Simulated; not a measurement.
Several starts with the same atoms were relaxed. C3H2S3, drawn as S=c1sccs1. Multiplicity 1 throughout.

Atoms are numbered as in this geometry, which each start damages in one way:

```xyz
8

S      2.9274     0.0009     0.6964
C      1.5360     0.0005     0.3654
S      0.6011    -1.3522     0.0151
C     -0.9487    -0.6964    -0.2915
C     -0.9788     0.6958    -0.1670
S      0.5427     1.3526     0.2570
H     -1.8119    -1.2930    -0.5533
H     -1.8678     1.2918    -0.3221
```
Charge 0, spin multiplicity 1.

The numbers are results of B3LYP (VWN5)-D3(BJ)/def2-TZVP, restricted, not measurements.

|  | start | first stationary point | final structure | point group | ΔE (kcal/mol) |
|---|---|---|---|---|---|
| A | positions of C2 and S3 exchanged | minimum | lost S–C, C–S, S–C; formed S–S, C–C (bonds: 2 C–C, 2 C–H, 2 C–S, 1 S–S) | C1 | 53.7 |
| B | every atom displaced at random, sigma 0.10 A | minimum | same bonds | C2v | 0.0 |
| C | bond C4-H7 stretched by 0.5 A | minimum | same bonds | C2v | 0.0 |
| D | every atom displaced at random, sigma 0.45 A | minimum | same bonds | C2v | 0.0 |
| E | H8 moved onto S6 | minimum | lost C–H; formed S–H (bonds: 1 C–C, 1 C–H, 5 C–S, 1 H–S) | C1 | 73.7 |

ΔE is the electronic energy of the final structure above the lowest one found. Bonds are judged by distance (1.2 times the sum of covalent radii, 1.32 for bridging hydrogen, 1.5 where pieces are held stiffly; atoms across a flat four-ring of two O, N, S or halogen bridges, and doubly bridged s-block atoms, are not joined). A few starts can't show that the lowest structure is among them.
A: The run left the plane of its flat start without a push: numerical noise or an electronic solution of lower symmetry broke it.
